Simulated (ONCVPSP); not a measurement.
**What one change does to a pseudopotential (Ac (Z = 89), ONCV)**

ONCVPSP 4.0.1 input, shortened (lines: element, Z, core and valence counts, functional; n l f; lmax; l rc ep ncon nbas qcut; lloc lpopt rc5 dvloc0; l nproj debl; icmod fcfact rcfact), PBEsol, scalar-relativistic:

```
  Ac 89.00   13    5  -116133      upf
    1    0    2.00
    2    0    2.00
    2    1    6.00
    3    0    2.00
    3    1    6.00
    3    2   10.00
    4    0    2.00
    4    1    6.00
    4    2   10.00
    4    3   14.00
    5    0    2.00
    5    1    6.00
    5    2   10.00
    6    0    2.00
    6    1    6.00
    6    2    1.00
    7    0    1.00
    7    1    1.00
    3
    0    3.05    0.00    3    7    3.10
    1    2.90    0.00    4    8    4.80
    2    3.00    0.00    5    8    3.40
    3    2.60    0.21    4    8    4.30
    4    5    2.20    6.00
    0    2    1.90
    1    2    2.70
    2    2    3.00
    3    2    1.60
    1    0.75    0.00
```

In the f channel the program set the typed energies aside and used -0.044, 1.556 Ha.

Change: local potential polynomial inside 2.20 bohr (lpopt 5, dvloc0 4 Ha).

Cutoffs: the cutoffs (Ha) at which the residual kinetic energy of the hardest occupied pseudo-wave falls to 1 and 0.1 mHa per electron; they do not see the model core or the augmentation charge, which bear on the density cutoff. Errors are all-electron minus pseudo energies relative to the spin-unpolarised reference configuration.

Task: How do hardness, ghosts and transferability respond?

Result: The potential gets neither clearly harder nor softer (5.8 Ha and 8.3 Ha → 5.8 Ha and 8.3 Ha); the errors of the 4 common tests hardly move; the range in which the d phases agree narrows (upper end 4.9 → 1.6); neither file shows a bound ghost.

| quantity | base | changed |
| --- | --- | --- |
| cutoff, loose | 5.8 Ha | 5.8 Ha |
| cutoff, tight | 8.3 Ha | 8.3 Ha |
| bound ghosts | none | none |
| GHOST(+) flags under 300 eV | none | none |
| error for 6s2 6p6 6d1 7s2 7p0, meV [ΔE -2.88 eV] | -2.7 | -2.7 |
| error for 6s2 6p6 6d1 7s1 7p0, meV [ΔE 3.42 eV] | -1.7 | -1.7 |
| error for 6s2 6p6 6d1 7s0 7p0, meV [ΔE 14.66 eV] | -11 | -10 |
| error for 6s2 6p6 6d0 7s0 7p0, meV [ΔE 31.70 eV] | -4.5 | -4.5 |
| s: phases at 3.10 bohr within 0.05 rad from the reference energy up to (Ha; the scan ends near 5) | 1.7 | 1.5 |
| p: phases at 2.94 bohr within 0.05 rad from the reference energy up to (Ha; the scan ends near 5) | 3.7 | 3.4 |
| d: phases at 3.04 bohr within 0.05 rad from the reference energy up to (Ha; the scan ends near 5) | 4.9 | 1.6 |
| f: phases at 2.64 bohr within 0.05 rad from the reference energy up to (Ha; the scan ends near 5) | 3.7 | 3.8 |
| rms error of d²Exc/dni dnj with the model core, mHa | 1.45 | 1.45 |

Base: The cutoffs count occupied waves only; projector 2 of the f channel, the hardest unoccupied one, needs 49 Ha at the loose tolerance. Changed file: The cutoffs count occupied waves only; projector 2 of the f channel, the hardest unoccupied one, needs 49 Ha at the loose tolerance.

Cost: of two timed runs behind this, the shorter needed 5 s of wall time and the longer 5.2 s, on one thread (processor not recorded).
